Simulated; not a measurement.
Species: the oxygen ion O+. Configuration: [He] 2s2 2p3. Calculated with a radial shooting solver on a logarithmic mesh with Libxc functionals: non-relativistic Kohn-Sham, r2SCAN, spin-unpolarised, spherical densities, point nucleus; meta-GGA in the generalised Kohn-Sham scheme.

Normalised radial functions P(r) = r R(r), r in bohr:

| r | 1s |
|---|---|
| 0.01954 | 0.7216 |
| 0.02406 | 0.8571 |
| 0.02939 | 1.0034 |
| 0.03618 | 1.1704 |
| 0.04455 | 1.3486 |
| 0.05485 | 1.5305 |
| 0.067 | 1.6986 |
| 0.08249 | 1.8518 |
| 0.1016 | 1.9644 |
| 0.125 | 2.0154 |
| 0.154 | 1.9856 |
| 0.188 | 1.8685 |
| 0.2315 | 1.6543 |
| 0.285 | 1.3623 |
| 0.3509 | 1.0267 |
| 0.4286 | 0.7071 |
| 0.5278 | 0.4236 |
| 0.6498 | 0.2199 |
| 0.8 | 0.0953 |
| 0.985 | 0.0330 |
| 1.203 | 0.0092 |
| 1.481 | 0.0018 |
| 1.824 | 0.0002 |
| 2.245 | 0.0000 |
| 2.743 | 0.0000 |
| 3.377 | 0.0000 |
| 4.157 | 0.0000 |

1s: eigenvalue -538.93 eV, 0 radial nodes, <r> = 0.199 bohr, 90 % of the charge inside 0.357 bohr.

Cost: the run behind this took 0.05 s of wall time on one thread (processor not recorded).
